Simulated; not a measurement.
`C[O][SnH]([NH2])[O]C` and `C[O][SnH]([SH])[O]C` differ in one atom or group.

PBE0-D4/def2-TZVP geometries, multiplicity 1. Each molecule was computed in one conformer, which needn't be the lowest.

Elements past krypton have def2 core potentials.

```csv
property,`C[O][SnH]([NH2])[O]C`
LUMO energy (PBE0/def2-TZVPP) / eV,-0.39
HOMO–LUMO gap (PBE/def2-TZVPP) / eV,4.59
size of the dipole moment (PBE/def2-TZVPP) / D,1.41
HOMO energy (PBE0/def2-TZVPP) / eV,-7.55
HOMO–LUMO gap (PBE0/def2-TZVPP) / eV,7.16
HOMO energy (B3LYP/def2-TZVPP) / eV,-7.31
```

(1) Give the same properties after the change, and the shifts. (An estimate is asked.)

Results:

(1) The calculation gave: 
| property | `C[O][SnH]([SH])[O]C` | shift |
| --- | --- | --- |
| LUMO energy (PBE0/def2-TZVPP) / eV | -0.94 | -0.55 |
| HOMO–LUMO gap (PBE/def2-TZVPP) / eV | 4.36 | -0.23 |
| size of the dipole moment (PBE/def2-TZVPP) / D | 0.87 | -0.54 |
| HOMO energy (PBE0/def2-TZVPP) / eV | -7.71 | -0.16 |
| HOMO–LUMO gap (PBE0/def2-TZVPP) / eV | 6.76 | -0.40 |
| HOMO energy (B3LYP/def2-TZVPP) / eV | -7.44 | -0.13 |

With PBE0 the HOMO falls by 0.16 eV and the LUMO falls by 0.55 eV, so the gap narrows by about 0.39 eV. PBE moves the HOMO by -0.29 eV and ωB97M-V by -0.01 eV. Dipoles are sizes alone; their direction can turn.

B3LYP here is the variant with VWN-RPA as its local correlation; programs differ in this.

Positive LUMOs are unbound, so they and the gaps depend on the basis.

Wall-clock times of runs on species here (14 to 15 atoms): PBE0-D4/def2-TZVPP single point (2 runs), 6 to 9.5 s each; wB97M-V/def2-TZVPP single point (2 runs), 7.5 to 12 s each; PBE0-D4/def2-TZVP relaxation (2 runs), 36 to 54 s each. They ran on one NVIDIA H100 GPU, with 2 threads of AMD EPYC 7R13. The hosts and some GPUs were shared, so the times are rough. The program was a development build.
